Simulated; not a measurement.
```yaml
crystal:
  periodic: [false, false, false]
  atoms:
    - {symbol: O, position_ang: [-0.157282, -1.312470, 1.636533]}
    - {symbol: C, position_ang: [-0.048626, -0.545388, 0.715727]}
    - {symbol: Al, position_ang: [0.739775, 1.334414, 0.535324]}
    - {symbol: C, position_ang: [-0.598213, -1.006078, -0.653578]}
    - {symbol: Br, position_ang: [-0.240566, 0.506538, -1.852922]}
    - {symbol: H, position_ang: [-0.167704, 2.561233, 0.965600]}
    - {symbol: H, position_ang: [2.306820, 1.460678, 0.329400]}
    - {symbol: H, position_ang: [-1.674815, -1.172158, -0.643038]}
    - {symbol: H, position_ang: [-0.070990, -1.873070, -1.050046]}
basis:
  gaussian: {orbitals: x2c-TZVPPall, fitting: {mean_field: def2-universal-jkfit}}
magnetization: {spin_polarized: true, initial_magnetization: 1}
hamiltonian: {xc: {name: SVWN5}}
scf: {lower_state_search: full}
```

```sh
$ dft run in.yaml --threads 4 --pin off --events-out ev --progress --plain --max-ram 10444MiB
```

Output, abridged:

```
Error: a molecule whose nuclei and cores have a total charge of 72 cannot have a net charge of 0 together with 1 unpaired electrons
```

Question: What is wrong with this run?

Answer: The number of unpaired electrons doesn't fit the electron count. The program refused the input.
